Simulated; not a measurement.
Basis-set extrapolation for `[BH]1C=[CH][AlH]1` (PBE0-D4/def2-TZVP geometry, frozen core, the Gaussian-basis code of the program). Multiplicity 1, RHF reference.

|  | def2-TZVPP | def2-QZVPP |
| --- | --- | --- |
| HF | -344.630920 | -344.642155 |
| MP2 correlation | -0.480409 | -0.511679 |
| CCSD(T) correlation | -0.540806 | not run |

Energies in hartree. Use E(X) = E(∞) + A·exp(−7.88·√X) for Hartree–Fock and E(X) = E(∞) + B·X^(−2.97) for correlation, with X = 3 and 4, and add CCSD(T) minus MP2 of the smaller set to the MP2 limit.

**Question.** What is the CCSD(T) energy at the basis-set limit?

**Answer.** HF limit: -344.642155 + (-0.011235) × 0.13774 = -344.64370. MP2 limit: -0.511679 + (-0.031270) × 0.74074 = -0.53484. Higher-order term: -0.540806 − (-0.480409) = -0.06040. Total: -345.23894 hartree, 176.5 kJ/mol below CCSD(T)/def2-TZVPP.

Wall times of runs on this molecule (8 atoms): PBE0-D4/def2-TZVPP single point, 1.4 s; PBE0-D4/def2-TZVP vibrational analysis, 57 s. They ran on 2 threads of Intel Xeon Platinum 8581C. The hosts were shared with other jobs. The program was a development build.
